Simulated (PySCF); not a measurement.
Orbital gap (eV) of eight silicon and germanium compounds: PBE beside HF, computed with PySCF for isolated molecules in the bases named; differences from unrounded values. The eight are the first of their class met in an unordered collection, after screening for sound electronic states; none was chosen by its value. Each molecule has one DFT geometry for both levels.

| molecule | basis | HF | PBE | difference |
|---|---|---|---|---|
| CH5FO2Si2, SMILES O1[Si@@H]([SiH2]OC1)F | def2-TZVP | 13.69 | 5.36 | -8.34 |
| C2H5FO2Si, SMILES O=CC[Si@H](O)F | def2-TZVP | 14.69 | 3.91 | -10.78 |
| 1,3-azasiletidine (C2H7NSi), SMILES C1NC[SiH2]1 | def2-TZVP | 12.96 | 4.47 | -8.49 |
| CH₈FNSi₂, SMILES N[C@H]([SiH3])[SiH2]F | def2-TZVP | 13.93 | 5.14 | -8.80 |
| CH9NO2Si2, SMILES O[SiH](CN[SiH3])O | def2-TZVP | 13.29 | 4.96 | -8.34 |
| Si(OH)3(SeH) (H4O3SeSi), SMILES O[Si](O)(O)[SeH] | def2-TZVP | 12.85 | 5.22 | -7.63 |
| BrClFH2NSi, SMILES N[Si](F)(Cl)Br | def2-TZVP | 14.99 | 6.02 | -8.96 |
| CH5F2NOSi, SMILES O[Si@](N)(CF)F | def2-TZVP | 15.14 | 6.31 | -8.83 |

PBE lies below HF in 8 and above it in 0 of the eight; the mean signed difference is -8.77 and the largest -10.78 eV.
